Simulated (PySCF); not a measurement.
Here is a job for PySCF.
```python
from pyscf import gto, scf

mol = gto.M(
    atom='''
C    -0.98790887    0.71868394   -0.17988334
C     0.34059255    1.13588000   -0.13658648
C     1.21963298   -0.02978501    0.09899907
C     0.25863393   -1.15051388    0.18522641
C    -1.03765990   -0.66921693    0.01546550
H    -1.84043208    1.35716711   -0.33774019
H     0.69208927    2.14820718   -0.25459189
H     1.82671568    0.07629131    1.00725328
H     1.95930614   -0.16875085   -0.69993736
H     0.53700300   -2.17822320    0.35435878
H    -1.93442621   -1.26498019    0.03133043
''',
    basis='sto-3g',
    charge=1,
    spin=1,
    verbose=3,
)

mf = scf.UHF(mol)
mf = mf.density_fit(auxbasis='def2-universal-jkfit')
mf.kernel()
mf.analyze()
```

What is the computed HOMO energy (PySCF with DF-HF/STO-3G)?

-15.84 eV

What is the computed nuclear repulsion energy (DF-HF/STO-3G)?

157.0587 Eh

Estimate the number of basis functions that DF-HF/STO-3G returns for this input.

31

Predict the total energy from DF-HF/STO-3G.

-190.2564 Eh

What is the computed <S^2> (DF-HF/STO-3G)?

0.895

These values belong to the state on which the SCF converged, which isn't shown to be the lowest.
